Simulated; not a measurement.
Species: Th49+. Configuration: [Kr] 4d5.

Method: scalar-relativistic Kohn-Sham, PBE, spin-polarised, spherical densities, point nucleus; open shells are filled with parallel spins first (spin-orbit coupling, left out, can overturn this in heavy ions); computed with a radial shooting solver on a logarithmic mesh with Libxc functionals.

Energy parts (eV):
total: -673672.40
kinetic: 793685.27
electron-nucleus: -1596071.78
Hartree: 138350.33
exchange-correlation: -9636.21

Orbitals (lengths in bohr, moments of r in powers of bohr; r(90%) holds 90 % of the orbital's charge):
\begin{tabular}{lrrrrr}
orbital & occ. & eigenvalue (eV) & <r^2> & <r> & r(90%) \\ \hline
1s up & 1 & -112508.2 & 0.0002779 & 0.01408 & 0.0260 \\
1s down & 1 & -112508.1 & 0.0002779 & 0.01408 & 0.0260 \\
2s up & 1 & -22854.98 & 0.004163 & 0.05916 & 0.0923 \\
2s down & 1 & -22847.71 & 0.004162 & 0.05915 & 0.0923 \\
2p up & 3 & -19515.93 & 0.003685 & 0.05484 & 0.0897 \\
2p down & 3 & -19509.73 & 0.003684 & 0.05483 & 0.0897 \\
3s up & 1 & -7492.591 & 0.02618 & 0.1513 & 0.222 \\
3s down & 1 & -7488.974 & 0.02615 & 0.1512 & 0.222 \\
3p up & 3 & -6555.306 & 0.02767 & 0.1545 & 0.231 \\
3p down & 3 & -6551.254 & 0.02763 & 0.1544 & 0.230 \\
3d up & 5 & -5738.796 & 0.02281 & 0.1400 & 0.216 \\
3d down & 5 & -5732.643 & 0.02279 & 0.1399 & 0.216 \\
4s up & 1 & -3403.274 & 0.1057 & 0.3065 & 0.434 \\
4s down & 1 & -3385.412 & 0.1058 & 0.3067 & 0.434 \\
4p up & 3 & -3062.535 & 0.1166 & 0.3209 & 0.458 \\
4p down & 3 & -3045.027 & 0.1168 & 0.3212 & 0.459 \\
4d up & 5 & -2739.103 & 0.1166 & 0.3193 & 0.464 \\
4d down & 0 & -2721.546 & 0.1169 & 0.3197 & 0.465 \\
4f up & 0 & -2442.735 & 0.09757 & 0.2941 & 0.435 \\
4f down & 0 & -2428.142 & 0.09739 & 0.2937 & 0.435 \\
5s up & 0 & -1925.434 & 0.3124 & 0.5288 & 0.733 \\
5s down & 0 & -1917.513 & 0.3138 & 0.5300 & 0.734 \\
5p up & 0 & -1772.572 & 0.3453 & 0.5549 & 0.772 \\
5p down & 0 & -1765.192 & 0.3468 & 0.5561 & 0.774 \\
5d up & 0 & -1622.056 & 0.3630 & 0.5667 & 0.798 \\
5d down & 0 & -1614.945 & 0.3648 & 0.5681 & 0.800 \\
\end{tabular}

The highest occupied level is 4d up at -2739.1 eV. Spin moment in Bohr magnetons: 5. For comparison, the ionisation energy in NIST's Atomic Spectra Database is 2737 eV (theoretical). In exact Kohn-Sham theory the highest level is minus the ionisation energy, but local and semilocal functionals leave it too shallow, through self-interaction and a potential that decays too fast; potentials with the right tail come closer.

The calculation behind this needed 0.3 s of wall time on one thread of Arm Neoverse N1. The host was shared, so the time is rough.
